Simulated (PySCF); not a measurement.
Chain-length series, n-germane methyl/methyl (end groups after the name). Gas-phase values, no solvent. One relaxed conformer stands for each flexible species; it need not be the lowest. Strings in code marks are SMILES.

These are PBE-D3(BJ)/def2-TZVP // PBE0-D3(BJ)/def2-SVP in PySCF values and carry that method's errors. 

| n | species | HOMO–LUMO gap (eV) |
|---|---|---|
| 2 | `[CH3][GeH2][GeH2][CH3]` (C–Ge–Ge–C torsion 179°) | 6.05 |
| 3 | `[CH3][GeH2][GeH2][GeH2][CH3]` (C–Ge–Ge–Ge torsion 180°, Ge–Ge–Ge–C torsion 180°) | 5.80 |
| 4 | `[CH3][GeH2][GeH2][GeH2][GeH2][CH3]` | 5.23 |
| 5 | `[CH3][GeH2][GeH2][GeH2][GeH2][GeH2][CH3]` | 4.84 |
| 6 | `[GeH2]([GeH2][GeH2][CH3])[GeH2][GeH2][GeH2][CH3]` | 4.56 |

Fit the HOMO–LUMO gap to a + b/n by least squares and give the limit of the infinite chain.

a = 4.01 eV and b = 4.44 eV, with a largest residual of 0.31 eV. The limit a is a rough one, since a straight line in 1/n describes these short chains poorly: n = 3 and 4 lie above it and n = 2, 5 and 6 below. From n = 5 to 6 the gap still falls faster than the line, so the true limit may well be lower.
